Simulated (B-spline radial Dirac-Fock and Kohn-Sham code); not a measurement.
# What relativity does to the binding energies of Md²⁶⁺

System: Md²⁶⁺ in the configuration 1s2 2s2 2p6 3s2 3p6 3d10 4s2 4p6 4d10 4f14 5s2 5p6 5d7.

Both columns are ΔSCF binding energies of the configuration average from a radial finite-basis atomic code: non-relativistic Hartree-Fock with a point nucleus, and Dirac-Fock with a finite nucleus and the Coulomb interaction alone, averaged over the two j levels with weights 2j+1.

```
shell  Hartree-Fock (eV)  Dirac-Fock (eV)  shift (eV)  shift (%)
   1s           123309.3         147262.9   +23953.64     +19.43
   2s            22521.7          29261.8    +6740.04     +29.93
   2p            21851.7          24201.2    +2349.50     +10.75
   3s             6422.9           8189.7    +1766.72     +27.51
   3p             6090.2           6776.0     +685.79     +11.26
   4s             2222.8           2731.0     +508.17     +22.86
   4p             2062.7           2256.0     +193.32      +9.37
   4f             1349.4           1296.1      -53.32      -3.95
   5s              972.9           1125.8     +152.90     +15.72
   5p              899.2            955.8      +56.63      +6.30
   5d              769.9            767.7       -2.23      -0.29
```

Relativity binds 1s, 2s, 2p, 3s, 3p, 4s, 4p, 5s, 5p more strongly, among those listed most of all 2s in relative terms, and 4f, 5d more weakly, because the contracted s and p shells screen the nucleus better.

Values without a named source are computed, but for edge energies of neutral atoms, which are taken from tables.
